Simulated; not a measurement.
Task: The table gives one normalised radial function P(r) = r R(r) of Mc in [Rn] 5f14 6d10 7s2 7p3 (r in bohr). All-electron calculation, scalar-relativistic Kohn-Sham, r2SCAN, spin-polarised, spherical densities, finite nucleus; open shells are filled with parallel spins first (spin-orbit coupling, left out, can overturn this in heavy ions); meta-GGA in the generalised Kohn-Sham scheme; Fermi nuclear charge, rms radius 6.1 fm (estimated from 0.836 A^(1/3) + 0.57 fm). Program: a radial shooting solver on a logarithmic mesh with Libxc functionals.

r            P
0.0006014   0.0535
0.0007058   0.0577
0.0008282   0.0618
0.0009719   0.0660
0.001141    0.0701
0.001338    0.0739
0.001571    0.0774
0.001843    0.0803
0.002163    0.0824
0.002538    0.0833
0.002979    0.0828
0.003496    0.0804
0.004102    0.0758
0.004814    0.0684
0.005649    0.0578
0.00663     0.0437
0.00778     0.0259
0.00913     0.0046
0.01071    -0.0197
0.01257    -0.0457
0.01475    -0.0715
0.01731    -0.0943
0.02032    -0.1103
0.02384    -0.1153
0.02798    -0.1054
0.03284    -0.0776
0.03853    -0.0320
0.04522     0.0270
0.05307     0.0894
0.06227     0.1397
0.07367     0.1598
0.08645     0.1323
0.1014      0.0561
0.119      -0.0530
0.1397     -0.1590
0.1639     -0.2149
0.1924     -0.1824
0.2258     -0.0568
0.2649      0.1183
0.3109      0.2614
0.3649      0.2889
0.4282      0.1649
0.5025     -0.0695
0.5897     -0.3075
0.692      -0.4296
0.812      -0.3653
0.9529     -0.1257
1.118       0.2071
1.312       0.5250
1.54        0.7414
1.807       0.8190
2.121       0.7695
2.489       0.6351
2.921       0.4661
3.427       0.3041
4.022       0.1749
4.72        0.0875
5.539       0.0375
6.5         0.0132
7.628       0.0036
8.951       0.0008
10.5        0.0001

Which n and l does it have? It may be an empty orbital.

Result: n = 7, l = 0: the number of nodes gives n - l - 1 = 6, the rise at small r (about r^(l+1), flatter next to the nucleus through relativity) gives l, and the extent must fit the shell. The curve is that of 7s up; the table hardly tells the two spins apart. 7s up: eigenvalue -19.475 eV, 6 radial nodes at r = 0.00942, 0.0422, 0.111, 0.238, 0.481, 1.01 bohr, <r> = 2.09 bohr, 90 % of the charge inside 3.04 bohr.

The calculation behind this needed 0.39 s of wall time on one thread (processor not recorded).
